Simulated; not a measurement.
Initial-state core-level shifts of the hassium ion Hs3+ when its valence configuration changes from [Rn] 5f14 6d4 7s1. Calculated with a radial shooting solver on a logarithmic mesh with Libxc functionals: scalar-relativistic Kohn-Sham, PBEsol, spin-polarised, spherical densities, finite nucleus; open shells are filled with parallel spins first (spin-orbit coupling, left out, can overturn this in heavy ions); Fermi nuclear charge, rms radius 5.97 fm (estimated from 0.836 A^(1/3) + 0.57 fm). Shifts are changes of the shell-averaged eigenvalues in eV (positive: less bound); the change of the density at the nucleus, which sets a Mossbauer isomer shift, is in e/bohr^3, on a base of 2.816e+07.

valence                    3s       4s       5d      6p  density at nucleus
5f14 6d3 7s1 7p1       -4.442   -4.417   -4.378  -3.966                +110
5f13.5 6d4.5 7s1       -4.464   -4.363   -3.699  -1.540                +281
5f14 6d3 7s2           -2.582   -2.553   -2.524  -2.249               +1549
5f14 6d2 7s1 7p2       -8.891   -8.836   -8.747  -7.862                +230
5f13.5 6d3.5 7s1 7p1   -8.955   -8.827   -8.117  -5.537                +395
5f14 6d5               +2.408   +2.382   +2.368  +2.087               -1557
5f13 6d4 7s2          -11.680  -11.436  -10.029  -5.394               +2164
5f13 6d5 7s1           -8.977   -8.766   -7.399  -3.051                +565
5f13 6d4 7s1 7p1      -13.518  -13.278  -11.858  -7.081                +684

Cost: 10 timed runs behind this needed 0.39 to 0.48 s of wall time each (median 0.41 s), on one thread (processor not recorded).
